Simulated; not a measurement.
**H9O20Si8 (charge 0, multiplicity 2)**

Computed with PBE0-D3(BJ)/def2-SVPD // B3LYP-D3(BJ)/def2-SVP.

The highest occupied spin orbital is -9.10 eV and the dipole moment is 0.013 e·Å. The total energy is -3823.2012 Ha and the cost is about 12 core-minutes (a rough figure).

```xyz
37

Si     1.5325     1.5094     1.6390
Si     1.6502     1.5696    -1.5055
Si     1.4984    -1.6413     1.5626
Si     1.6134    -1.5650    -1.5732
Si    -1.6147     1.5634     1.5717
Si    -1.4994     1.6398    -1.5644
Si    -1.6517    -1.5702     1.5041
Si    -1.5333    -1.5108    -1.6410
O     -2.0423    -1.7088    -0.0879
O     -1.6988     0.0771    -2.0413
O     -1.8640    -0.0074     1.9716
O     -1.9911     1.8068    -0.0105
O      0.0336    -1.9636    -1.7911
O     -0.0924    -2.0312     1.7140
O      0.0913     2.0311    -1.7154
O     -0.0345     1.9615     1.7886
O      1.9896    -1.8100     0.0088
O      1.8621     0.0063    -1.9715
O      1.6990    -0.0786     2.0390
O      2.0424     1.7080     0.0862
O      2.3928     2.4615     2.6545
H      3.3530     2.4015     2.6010
O      2.5836     2.5474    -2.4284
H      3.4041     2.1647    -2.7590
O      2.4188    -2.6527     2.4612
H      2.1117    -2.8342     3.3567
O      2.5851    -2.4459    -2.5499
H      2.5264    -3.4050    -2.4743
O     -2.5854     2.4451     2.5485
H     -2.5240     3.4042     2.4756
O     -2.4193     2.6515    -2.4632
H     -2.1060     2.8428    -3.3544
O     -2.5874    -2.5471     2.4255
H     -3.3937    -2.1537     2.7779
O     -2.3943    -2.4629    -2.6557
H     -3.3545    -2.4039    -2.6001
H     -0.0012     0.0004     0.0000
```
Charge 0, spin multiplicity 2.
